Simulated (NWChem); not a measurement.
System: GaNH3F3; SMILES of its parts N.[F][Ga]([F])[F]

Here is an NWChem input.

```
start job
memory heap 200 mb stack 900 mb global 1100 mb
geometry units angstroms noautoz
  Ga     0.000000     0.000000     0.178814
  F      0.678708     1.589640     0.484278
  F      1.037315    -1.382598     0.484278
  F     -1.716022    -0.207042     0.484278
  N      0.000000     0.000000    -1.874579
  H     -0.951147    -0.116495    -2.228033
  H      0.576461    -0.765470    -2.228033
  H      0.374686     0.881965    -2.228033
end
basis spherical
  Ga library def2-svpd
  F library def2-svpd
  N library def2-svpd
  H library def2-svpd
end
dft
  xc b3lyp
  iterations 150
  mulliken
end
task dft energy
```

Coordinates come from a PBE0/def2-SVP optimisation.

Task: What results follow from this input? (B3LYP/def2-SVPD.) Quantities: basis functions; energy (Ha); highest occupied level (eV); orbital gap (eV); dipole (D).

Result: 
```yaml
number_of_basis_functions: 151
energy (Ha): -2280.68
highest occupied level (eV): -10.25
orbital gap (eV): 8.81
dipole (D): 6.49
```
